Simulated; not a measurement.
Total energies of `[CH3][Y]([F])[F]`.

```tsv
atom	x (Å)	y (Å)	z (Å)
C1	0.999	-0.372	0.158
Y2	-1.095	0.683	-0.014
F3	-1.476	1.527	-1.779
F4	-2.556	-0.166	1.044
H5	0.922	-1.400	0.534
H6	1.534	-0.421	-0.798
H7	1.673	0.150	0.855
```

Charge 0, multiplicity 1. Correlated methods include outer-core shells of Y, which these sets cover unevenly. Y takes the def2 core potential. The structure was optimised at the PBE0-D4/def2-TZVP level. Basis def2-TZVPP.

RPA on PBE orbitals: Hartree–Fock energy of these orbitals -276.59494 Eh, correlation -1.44872 Eh (frozen core).

| functional | energy without D4 (Eh) | D4 term (kJ/mol) |
| --- | --- | --- |
| LDA (SPW92) | -276.42824 | – |
| PBE | -277.95454 | -9.9 |
| revPBE | -278.14832 | -26.1 |
| BLYP | -278.13222 | -20.9 |
| PBE0 | -277.94189 | -8.4 |
| r2SCANh | -278.08048 | -2.5 |
| r2SCAN0 | -278.04386 | -2.8 |
| HSE06 (plane-wave form) | -277.92974 | -7.9 |
| BHLYP | -278.02203 | -14.0 |
| CAM-B3LYP | -278.09743 | -8.7 |
| LC-ωPBE | -278.08776 | – |
| ωB97X-V | -278.09424 | – |
| B2PLYP | -277.97530 | – |
| PBE-QIDH | -277.86042 | – |

Question: Give the same for r2SCAN, B97M-V, B3LYP, ωB97M-V. (Estimate.)

Answer: The calculation gave: 
| functional | energy without D4 (Eh) | D4 term (kJ/mol) |
| --- | --- | --- |
| r2SCAN | -278.10584 | -2.4 |
| B97M-V | -278.13628 | – |
| B3LYP | -278.21769 | -16.0 |
| ωB97M-V | -278.04770 | – |

B3LYP takes the VWN-RPA correlation (the form of Gaussian; ORCA's B3LYP/G). HSE06 is the plane-wave form, built on full-range PBE exchange. The double hybrids freeze the cores in their second-order part.

LC-ωPBE has ω = 0.4 bohr⁻¹.

Wall times of runs on this molecule (7 atoms): LC-wPBE/def2-TZVPP single point, 1.4 s; PBE0-D4/def2-TZVPP single point, 1.4 s; B97M-V/def2-TZVPP single point, 3.9 s; wB97M-V/def2-TZVPP single point, 5.5 s; PBE0-D4/def2-TZVP relaxation, 13 s; PBE0-D4/def2-TZVP vibrational analysis, 35 s. They ran on 4 threads (processor not recorded). The program was a development build.
